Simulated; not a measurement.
## Reading a saddle point

A first-order saddle point of C2H9NZn, singlet, PBE0-D4/def2-TZVP, with one imaginary mode of 1509i cm⁻¹:

Zn1  (-0.396, 0.180, -0.310)
C2  (1.246, -0.741, 0.962)
C3  (-1.784, -0.741, -1.321)
H4  (1.058, 0.677, 0.774)
N5  (0.554, 1.816, 0.354)
H6  (0.560, -1.349, 1.564)
H7  (1.649, -1.378, 0.166)
H8  (2.093, -0.506, 1.618)
H9  (-2.724, -0.742, -0.762)
H10  (-1.504, -1.779, -1.511)
H11  (-1.967, -0.250, -2.279)
H12  (1.103, 2.383, -0.281)
H13  (0.113, 2.430, 1.027)
(Å)

Program: an electronic-structure code. Basis: def2-TZVPP and def2-QZVPP. Cores are frozen in the correlated methods. The 3s and 3p shells of Cu and Zn are frozen; filled d shells are correlated. Extrapolation: Hartree–Fock as exp(−7.88 √X), correlation as X^−2.97.

(1) Which contacts change along the imaginary mode, and what lies on either side? (A judgement: the text doesn't fix the answer.)

(2) Which side is lower, and how far does the saddle lie above each? (To be estimated.)

No T1 diagnostic of these runs exceeds 0.014. The end structure is not quite a true minimum (one mode of 45i cm⁻¹).

Answers

(1) The calculation gives: The step is C₂H₆Zn ([CH3][Zn][CH3]) + NH₃ → CH₅NZn ([CH3][Zn][NH2]) + CH₄, with the molecules in contact on both sides. Shortening one way: Zn1–N5, C2–H4; lengthening the same way: Zn1–C2, H4–N5.
```csv
pair,one side (Å),saddle (Å),other side (Å)
Zn1–N5,2.36,2.00,1.83
C2–H4,3.21,1.44,1.09
Zn1–C2,1.97,2.27,3.54
H4–N5,1.01,1.31,2.89
```

(2) Computed: The side with Zn1–N5, C2–H4 short is lower by 0.101 eV; the saddle lies 1.682 eV above it and 1.581 eV above the other (CCSD(T) at an estimated basis limit (MP2 extrapolated from triple and quadruple zeta, plus CCSD(T) − MP2 in triple zeta); electronic energies).

The step is the kind of exchange with an N–H group that builds nitride films in atomic layer and chemical vapour deposition.

Labels in which every atom is bracketed show which atoms are joined, not bond orders.

For scale, one of the runs: CCSD(T)/def2-TZVPP, 283 basis functions, launched by `dft run in.yaml --threads 8 --pin off --events-out ev --progress --plain --max-ram 19148MiB`. Hardware: 8 CPU threads of an Arm Neoverse V1, shared host. Wall time 3.3 min; peak host memory 8.4 GiB.
